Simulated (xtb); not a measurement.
xtb input (GFN1-xTB):

```bash
xtb mol.xyz --gfn 1 --sp --chrg 1 --uhf 1
```
mol.xyz:
```
2

Cl    -0.00000000    -0.00000000    -1.39210320
Br     0.00000000     0.00000000     0.67616441
```

Output:

```
-----------------------------------------------------------
     |                   =====================                   |
     |                           x T B                           |
     |                   =====================                   |
     |                         S. Grimme                         |
     |          Mulliken Center for Theoretical Chemistry        |
     |                    University of Bonn                     |
      -----------------------------------------------------------

   xtb is free software: you can redistribute it and/or modify it under
   the terms of the GNU Lesser General Public License as published by
   the Free Software Foundation, either version 3 of the License, or
   (at your option) any later version.

   xtb is distributed in the hope that it will be useful,
   but WITHOUT ANY WARRANTY; without even the implied warranty of
   MERCHANTABILITY or FITNESS FOR A PARTICULAR PURPOSE.  See the
   GNU Lesser General Public License for more details.

   Cite this work as:
   * C. Bannwarth, E. Caldeweyher, S. Ehlert, A. Hansen, P. Pracht,
     J. Seibert, S. Spicher, S. Grimme, WIREs Comput. Mol. Sci., 2020, 11,
     e01493. DOI: 10.1002/wcms.1493

   for GFN2-xTB:
   * C. Bannwarth, S. Ehlert and S. Grimme., J. Chem. Theory Comput., 2019,
     15, 1652-1671. DOI: 10.1021/acs.jctc.8b01176
   for GFN1-xTB:
   * S. Grimme, C. Bannwarth, P. Shushkov, J. Chem. Theory Comput., 2017,
     13, 1989-2009. DOI: 10.1021/acs.jctc.7b00118
   for GFN0-xTB:
   * P. Pracht, E. Caldeweyher, S. Ehlert, S. Grimme, ChemRxiv, 2019, preprint.
     DOI: 10.26434/chemrxiv.8326202.v1
   for GFN-FF:
   * S. Spicher and S. Grimme, Angew. Chem. Int. Ed., 2020, 59, 15665-15673.
     DOI: 10.1002/anie.202004239

   for ALPB and GBSA implicit solvation:
   * S. Ehlert, M. Stahn, S. Spicher, S. Grimme, J. Chem. Theory Comput.,
     2021, 17, 4250-4261. DOI: 10.1021/acs.jctc.1c00471

   for ddCOSMO and CPCM-X implicit solvation:
   * M. Stahn, S. Ehlert, S. Grimme, J. Phys. Chem. A,
     2023, XX, XXXX-XXXX. DOI: 10.1021/acs.jpca.3c04382

   for DFT-D4:
   * E. Caldeweyher, C. Bannwarth and S. Grimme, J. Chem. Phys., 2017,
     147, 034112. DOI: 10.1063/1.4993215
   * E. Caldeweyher, S. Ehlert, A. Hansen, H. Neugebauer, S. Spicher,
     C. Bannwarth and S. Grimme, J. Chem. Phys., 2019, 150, 154122.
     DOI: 10.1063/1.5090222
   * E. Caldeweyher, J.-M. Mewes, S. Ehlert and S. Grimme, Phys. Chem. Chem. Phys.
     2020, 22, 8499-8512. DOI: 10.1039/D0CP00502A

   for sTDA-xTB:
   * S. Grimme and C. Bannwarth, J. Chem. Phys., 2016, 145, 054103.
     DOI: 10.1063/1.4959605

   in the mass-spec context:
   * V. Asgeirsson, C. Bauer and S. Grimme, Chem. Sci., 2017, 8, 4879.
     DOI: 10.1039/c7sc00601b
   * J. Koopman and S. Grimme, ACS Omega 2019, 4, 12, 15120-15133.
     DOI: 10.1021/acsomega.9b02011

   for metadynamics refer to:
   * S. Grimme, J. Chem. Theory Comput., 2019, 155, 2847-2862
     DOI: 10.1021/acs.jctc.9b00143

   for SPH calculations refer to:
   * S. Spicher and S. Grimme, J. Chem. Theory Comput., 2021, 17, 1701-1714
     DOI: 10.1021/acs.jctc.0c01306

   for ONIOM refer to:
   * C. Plett, A. Katbashev, S. Ehlert, S. Grimme, M. Bursch,
     Phys. Chem. Chem. Phys., 2023, 25, 17860-17868. DOI: 10.1039/D3CP02178E

   for DIPRO refer to:
   * J. Kohn, N. Gildemeister, S. Grimme, D. Fazzi, A. Hansen,
     J. Chem. Phys., 2023, just accepted.

   for PTB refer to:
   * S. Grimme, M. Mueller, A. Hansen, J. Chem. Phys., 2023, 158, 124111.
     DOI: 10.1063/5.0137838

   with help from (in alphabetical order)
   P. Atkinson, C. Bannwarth, F. Bohle, G. Brandenburg, E. Caldeweyher
   M. Checinski, S. Dohm, S. Ehlert, S. Ehrlich, I. Gerasimov, C. Hölzer
   A. Katbashev, J. Kohn, J. Koopman, C. Lavigne, S. Lehtola, F. März, M. Müller,
   F. Musil, H. Neugebauer, J. Pisarek, C. Plett, P. Pracht, F. Pultar,
   J. Seibert, P. Shushkov, S. Spicher, M. Stahn, M. Steiner, T. Strunk,
   J. Stückrath, T. Rose, and J. Unsleber

   ID    Z sym.   atoms
    1   17 Cl     1
    2   35 Br     2

           -------------------------------------------------
          |                Calculation Setup                |
           -------------------------------------------------

           -------------------------------------------------
          |                 G F N 1 - x T B                 |
           -------------------------------------------------

        Reference                      10.1021/acs.jctc.7b00118
      * Hamiltonian:
        H0-scaling (s, p, d)           1.850000    2.250000    2.000000
        zeta-weighting                 0.000000
      * Dispersion:
        s8                             2.400000
        a1                             0.630000
        a2                             5.000000
        s9                             0.000000
      * Repulsion:
        kExp                           1.500000
        rExp                           1.000000
      * Coulomb:
        alpha                          2.000000
        third order                    atomic
        anisotropic                    false
      * Halogen bond correction:
        rad-scale                      1.300000
        damping                        0.440000

          ...................................................
          :                      SETUP                      :
          :.................................................:
          :  # basis functions                  20          :
          :  # atomic orbitals                  18          :
          :  # shells                            6          :
          :  # electrons                        13          :
          :  # halogen bonds                     0          :
          :  max. iterations                   250          :
          :  Hamiltonian                  GFN1-xTB          :
          :  restarted?                      false          :
          :  GBSA solvation                  false          :
          :  PC potential                    false          :
          :  electronic temp.          300.0000000     K    :
          :  accuracy                    1.0000000          :
          :  -> integral cutoff          0.2500000E+02      :
          :  -> integral neglect         0.1000000E-07      :
          :  -> SCF convergence          0.1000000E-05 Eh   :
          :  -> wf. convergence          0.2000000E-04 e    :
          :  Broyden damping             0.4000000          :
          :  net charge                          1          :
          :  unpaired electrons                  1          :
          ...................................................

 iter      E             dE          RMSdq      gap      omega  full diag
   1     -4.9056577 -0.490566E+01  0.233E+01    1.35       0.0  T
   2     -3.5884754  0.131718E+01  0.412E+01    0.35       1.0  T
   3     -7.3688834 -0.378041E+01  0.699E+00    2.79       1.0  T
   4     -7.4971038 -0.128220E+00  0.411E+00    3.08       1.0  T
   5     -7.5344853 -0.373815E-01  0.248E+00    3.19       1.0  T
   6     -7.5334746  0.101066E-02  0.320E+00    3.12       1.0  T
   7     -7.5361180 -0.264337E-02  0.603E-01    3.18       1.0  T
   8     -7.5367892 -0.671251E-03  0.245E-01    3.18       1.0  T
   9     -7.5368139 -0.246760E-04  0.240E-02    3.19       2.9  T
  10     -7.5368137  0.149394E-06  0.188E-02    3.18       3.8  T
  11     -7.5368139 -0.172621E-06  0.161E-03    3.18      43.9  T
  12     -7.5368139 -0.102689E-08  0.150E-04    3.18     470.2  T
  13     -7.5368139 -0.116263E-11  0.684E-05    3.18    1034.4  T

   *** convergence criteria satisfied after 13 iterations ***

         #    Occupation            Energy/Eh            Energy/eV
      -------------------------------------------------------------
         1        2.0000           -1.2867901             -35.0153
         2        2.0000           -1.0846835             -29.5157
         3        2.0000           -0.8626182             -23.4730
         4        2.0000           -0.8306707             -22.6037
         5        2.0000           -0.8306707             -22.6037
         6        1.5000           -0.7560800             -20.5740
         7        1.5000           -0.7560800             -20.5740 (HOMO)
         8                         -0.6390416             -17.3892 (LUMO)
         9                         -0.4619313             -12.5698
        10                         -0.4619313             -12.5698
        11                         -0.4469653             -12.1625
        12                         -0.4469653             -12.1625
       ...                                ...                  ...
        18                         -0.0164941              -0.4488
      -------------------------------------------------------------
                  HL-Gap            0.1170384 Eh            3.1848 eV
             Fermi-level           -0.7268204 Eh          -19.7778 eV

 SCC (total)                   0 d,  0 h,  0 min,  0.007 sec
 SCC setup                      ...        0 min,  0.000 sec (  2.519%)
 Dispersion                     ...        0 min,  0.000 sec (  0.942%)
 classical contributions        ...        0 min,  0.000 sec (  0.477%)
 integral evaluation            ...        0 min,  0.002 sec ( 23.089%)
 iterations                     ...        0 min,  0.003 sec ( 40.967%)
 molecular gradient             ...        0 min,  0.002 sec ( 27.223%)
 printout                       ...        0 min,  0.000 sec (  4.412%)

         :::::::::::::::::::::::::::::::::::::::::::::::::::::
         ::                     SUMMARY                     ::
         :::::::::::::::::::::::::::::::::::::::::::::::::::::
         :: total energy              -7.529048410231 Eh    ::
         :: gradient norm              0.010960354411 Eh/a0 ::
         :: HOMO-LUMO gap              3.184775896657 eV    ::
         ::.................................................::
         :: SCC energy                -7.536813922964 Eh    ::
         :: -> electrostatic           0.154354736985 Eh    ::
         :: repulsion energy           0.008157653429 Eh    ::
         :: dispersion energy         -0.000392140696 Eh    ::
         :: halogen bond corr.         0.000000000000 Eh    ::
         :: add. restraining           0.000000000000 Eh    ::
         :: total charge               1.000000000000 e     ::
         :::::::::::::::::::::::::::::::::::::::::::::::::::::

           -------------------------------------------------
          |                Property Printout                |
           -------------------------------------------------

    * Orbital Energies and Occupations

         #    Occupation            Energy/Eh            Energy/eV
      -------------------------------------------------------------
         1        2.0000           -1.2867901             -35.0153
         2        2.0000           -1.0846835             -29.5157
         3        2.0000           -0.8626182             -23.4730
         4        2.0000           -0.8306707             -22.6037
         5        2.0000           -0.8306707             -22.6037
         6        1.5000           -0.7560800             -20.5740
         7        1.5000           -0.7560800             -20.5740 (HOMO)
         8                         -0.6390416             -17.3892 (LUMO)
         9                         -0.4619313             -12.5698
        10                         -0.4619313             -12.5698
        11                         -0.4469653             -12.1625
        12                         -0.4469653             -12.1625
        13                         -0.4179565             -11.3732
        14                         -0.4179565             -11.3732
        15                         -0.4007603             -10.9052
Note: The following floating-point exceptions are signalling: IEEE_UNDERFLOW_FLAG IEEE_DENORMAL
normal termination of xtb
        16                         -0.3416138              -9.2958
        17                         -0.3416138              -9.2958
        18                         -0.0164941              -0.4488
      -------------------------------------------------------------
                  HL-Gap            0.1170384 Eh            3.1848 eV
             Fermi-level           -0.7268204 Eh          -19.7778 eV

  Mulliken/CM5 charges         n(s)   n(p)   n(d)
     1Cl    0.70347  0.68662   1.968  4.297  0.031
     2Br    0.29653  0.31338   1.962  4.600  0.141

Wiberg/Mayer (AO) data.
largest (>0.10) Wiberg bond orders for each atom

 ---------------------------------------------------------------------------
     #   Z sym  total        # sym  WBO       # sym  WBO       # sym  WBO
 ---------------------------------------------------------------------------
     1  17 Cl   1.546 --     2 Br   1.546
     2  35 Br   1.546 --     1 Cl   1.546
 ---------------------------------------------------------------------------

Topologies differ in total number of bonds
Writing topology from bond orders to xtbtopo.mol

 dipole moment from electron density (au)
     X       Y       Z
  -0.0000   0.0000  -1.5318  total (Debye):    3.894

           -------------------------------------------------
          | TOTAL ENERGY               -7.529048410231 Eh   |
          | GRADIENT NORM               0.010960354411 Eh/α |
          | HOMO-LUMO GAP               3.184775896657 eV   |
           -------------------------------------------------

------------------------------------------------------------------------
------------------------------------------------------------------------
 total:
 SCF:
```
